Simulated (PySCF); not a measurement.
# Substituent effects on heavy-element NMR

GIAO PBE0/pcSseg-1 with x2c-TZVPall-2c (s decontracted) on the heavy atoms, X2C, PBE0-D3(BJ)/def2-SVP geometries, gas phase, PySCF. M is the heaviest atom of each compound, L the lightest kind of atom bonded to it; the spin change is spin–orbit less spin-free X2C; one conformer each, equivalent atoms averaged; a dash stands where the basis or a missing run makes a value unusable.

Known, with spin–orbit coupling:
```
  compound  M  σ(M), ppm  δ(M), ppm (reference)  L  σ(L), ppm  spin change at L, ppm  size of Vzz(M), au  ρ(M) less the first compound's, bohr⁻³
W(NMe)2Me2  W       3046          5367 (W(CO)6)  C      139.7                  -24.5                3.93                                       –
```

Q: Fill in the table for: W(NMe)2Cl2; W(NMe)2F2; W(NMe)2(NH2)2; W(NMe)2(OH)2.

A: 
```tsv
compound	M	σ(M), ppm	δ(M), ppm (reference)	L	σ(L), ppm	spin change at L, ppm	size of Vzz(M), au	ρ(M) less the first compound's, bohr⁻³
W(NMe)2Cl2	W	4372	4030 (W(CO)6)	N	-168.6	-27.2	2.42	-11.8
W(NMe)2F2	W	5242	3152 (W(CO)6)	N	-127.4	-27.2	2.50	-11.7
W(NMe)2(NH2)2	W	4687	3713 (W(CO)6)	N	-116.1	-29.7	1.18	-6.3
W(NMe)2(OH)2	W	5045	3351 (W(CO)6)	N	-110.2	-28.1	1.41	-8.9
```

Timing: 10 timed runs behind this (inputs of 13 to 19 atoms) needed 1.8 to 13 min of wall time each (median 4.8 min), on one thread of various Arm Neoverse and Intel Xeon processors. The hosts were shared with other jobs.
